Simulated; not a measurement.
Question: These are the eigenvalues of the occupied orbitals of an atom or ion with whole-number occupations (hartree). Method: Dirac Kohn-Sham, PBE, spin-unpolarised, spherical densities, finite nucleus; Fermi nuclear charge, rms radius of each element as measured or else 0.836 A^(1/3) + 0.57 fm; computed with a radial shooting solver on a logarithmic mesh with Libxc functionals.

orbital  eigenvalue
1s1/2     -6220.399
2s1/2     -1236.679
2p1/2     -1202.129
2p3/2     -893.7856
3s1/2     -327.2655
3p1/2     -310.6501
3p3/2     -236.8894
3d3/2     -210.8340
3d5/2     -197.5195
4s1/2     -91.26409
4p1/2     -83.27828
4p3/2     -62.66048
4d3/2     -50.17006
4d5/2     -46.68361
4f5/2     -30.24660
4f7/2     -29.24164
5s1/2     -22.86814
5p1/2     -19.40605
5p3/2     -13.74135
5d3/2      -8.68919
5d5/2      -7.86856
6s1/2      -4.24058
6p1/2      -3.09602
5f5/2      -2.08240
6p3/2      -2.07258
5f7/2      -1.93212
6d3/2      -0.83793
7s1/2      -0.83693
6d5/2      -0.76458

Which element is it, and in what charge state? The configuration may be excited. Open shells, if any, are shared by 2j + 1.

Answer: Z = 107, bohrium, charge +2: Bh2+ in [Rn] 5f14 6d4 7s1. The list shows which subshells hold electrons but not how many an open one holds; the 1s level, -6220.4 hartree, gives Z - s = 111.5 by -(Z - s)^2/2, which with screening and relativity narrows Z to a few neighbours, and the depths of the outer levels then fix element, charge and occupations together.

Run time: the calculation behind this needed 0.21 s of wall time on one thread (processor not recorded).
